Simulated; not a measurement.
Minus the highest occupied eigenvalue as an estimate of the ionisation energy, Ru20+ to Ru39+. The LB94 potential has the -1/r tail that LDA and GGA lack but no energy functional. Method: non-relativistic Kohn-Sham, LB94 model potential, spin-polarised, spherical densities, point nucleus; open shells are filled with parallel spins first (spin-orbit coupling, left out, can overturn this in heavy ions); relativity is left out, which matters for an element this heavy; computed with a radial shooting solver on a logarithmic mesh with Libxc functionals.

| species | configuration | HOMO | -e(HOMO) (eV) | <r> (bohr) | IE, NIST (eV) | kind |
|---|---|---|---|---|---|---|
| Ru20+ | [Ar] 3d6 | 3d down | 902.82 | 0.349 | 905 | theory |
| Ru21+ | [Ar] 3d5 | 3d up | 978.21 | 0.343 | 981 | theory |
| Ru22+ | [Ar] 3d4 | 3d up | 1042.9 | 0.337 | 1048 | theory |
| Ru23+ | [Ar] 3d3 | 3d up | 1109.0 | 0.332 | 1115 | theory |
| Ru24+ | [Ar] 3d2 | 3d up | 1176.5 | 0.327 | 1187 | theory |
| Ru25+ | [Ar] 3d1 | 3d up | 1245.2 | 0.322 | 1253 | theory |
| Ru26+ | [Ar] | 3p | 1438.8 | 0.360 | 1447 | semi-emp. |
| Ru27+ | [Ne] 3s2 3p5 | 3p down | 1501.6 | 0.357 | 1507 | semi-emp. |
| Ru28+ | [Ne] 3s2 3p4 | 3p down | 1565.0 | 0.353 | 1577 | semi-emp. |
| Ru29+ | [Ne] 3s2 3p3 | 3p up | 1639.3 | 0.350 | 1659 | semi-emp. |
| Ru30+ | [Ne] 3s2 3p2 | 3p up | 1704.7 | 0.347 | 1743 | semi-emp. |
| Ru31+ | [Ne] 3s2 3p1 | 3p up | 1770.8 | 0.343 | 1794 | semi-emp. |
| Ru32+ | [Ne] 3s2 | 3s | 1905.0 | 0.356 | 1949 | semi-emp. |
| Ru33+ | [Ne] 3s1 | 3s up | 1972.6 | 0.354 | 2013.0 | semi-emp. |
| Ru34+ | [Ne] | 2p | 4714.0 | 0.126 | 4758 | semi-emp. |
| Ru35+ | [He] 2s2 2p5 | 2p down | 4892.0 | 0.125 | 4939 | semi-emp. |
| Ru36+ | [He] 2s2 2p4 | 2p down | 5069.6 | 0.124 | 5136 | semi-emp. |
| Ru37+ | [He] 2s2 2p3 | 2p up | 5294.8 | 0.122 | 5330 | semi-emp. |
| Ru38+ | [He] 2s2 2p2 | 2p up | 5481.4 | 0.121 | 5647 | semi-emp. |
| Ru39+ | [He] 2s2 2p1 | 2p up | 5667.5 | 0.120 | 5861 | semi-emp. |

Reference values: NIST Atomic Spectra Database (exp. = measured, semi-emp. = semi-empirical, theory = theoretical value adopted there). Relativity is left out here, which matters for elements this heavy. Open shells are spherical and high-spin; term and fine-structure splittings are not resolved. For the highly charged ions the gap to NIST does not measure LB94 alone. Relativity, which these runs lack, binds the s electron of Ru33+ more strongly by about 35 eV (Dirac minus Schroedinger energy of a one-electron ion with the same level; inner penetration adds to it), while NIST minus -e(HOMO) is 40.420 eV. Steps in the NIST column where removal passes from j = l + 1/2 to j = l - 1/2 have no counterpart in these runs.

Run times: 20 timed runs behind this took 0.06 to 0.12 s of wall time each (median 0.09 s), on one thread (processor not recorded).
